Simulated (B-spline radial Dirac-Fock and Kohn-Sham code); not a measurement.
# Core and valence levels of Np⁴⁹⁺

System: neptunium as Np⁴⁹⁺ in the configuration [Kr] 4d8; nuclear rms radius 5.7436 fm (A = 237).

Input of the calculation (task.json; shells as n, l, electrons):

```json
{"items": [{
  "Z": 93,
  "q": 49,
  "cfg": [[1, 0, 2], [2, 0, 2], [2, 1, 6], [3, 0, 2], [3, 1, 6], [3, 2, 10], [4, 0, 2], [4, 1, 6], [4, 2, 8]],
  "A": 237,
  "rrms": 5.7436,
  "do": ["binding"]
}]}
```

Launch: `python xray_run.py task.json out`

Method: Dirac-Fock energy differences between relaxed states, corrected for Breit and QED terms. Computed with a radial B-spline solver. Electron correlation is not included. Energies are counted from the vacuum level. Not every subshell is listed.

All terms are in eV, carry their sign (relaxation lowers the binding energy) and add up to the binding energy; ⟨r⟩ is the mean radius of the orbital in the initial state.

```tsv
subshell	−ε (Koopmans)	relaxation	Gaunt	retardation	QED	binding energy	⟨r⟩ (bohr)
K (1s)	121930.9	-73.14	-553.94	53.87	-266.16	121091.6	0.013
L1 (2s)	24998.3	-31.64	-69.29	5.55	-44.35	24858.6	0.056
L2 (2p1/2)	24172.4	-37.34	-115.46	11.07	-3.71	24026.9	0.045
L3 (2p3/2)	20128.5	-31.30	-73.51	17.46	-5.85	20035.3	0.055
M1 (3s)	8151.0	-9.38	-14.90	1.25	-10.65	8117.4	0.143
M2 (3p1/2)	7781.4	-10.55	-24.16	1.95	-1.23	7747.4	0.135
M3 (3p3/2)	6818.2	-8.56	-15.26	3.74	-1.64	6796.5	0.152
N1 (4s)	3619.2	-1.62	-4.71	0.48	-3.33	3610.0	0.295
N2 (4p1/2)	3448.4	-1.77	-7.38	0.66	-0.37	3439.6	0.290
N3 (4p3/2)	3144.7	-1.41	-4.64	1.24	-0.52	3139.4	0.317
N4,5 (4d)	2848.0	-1.54	-2.64	0.43	0.12	2844.3	0.313
```

For the deepest level, K (1s), the Breit terms make up -0.413 % of the binding energy, QED -0.220 % and orbital relaxation -0.060 %.

Spin-orbit splittings: 2p 3991.6 eV, 3p 950.9 eV, 4p 300.2 eV.

Going to the tabulated ground configuration of the next ion removes an electron from N4,5 (4d), computed at 2844.3 eV. NIST lists 2817 ± 4 eV as the ionisation energy of this species (theoretical), -27.35 eV from the computed value. Where a p, d or f shell is open in either ion the computed value averages over both j values and all terms, while the table refers to the lowest levels; that difference holds spin-orbit splitting (largest in heavy or highly charged ions), term energies where several electrons share open shells, and correlation, and it can reach 10 % or more.
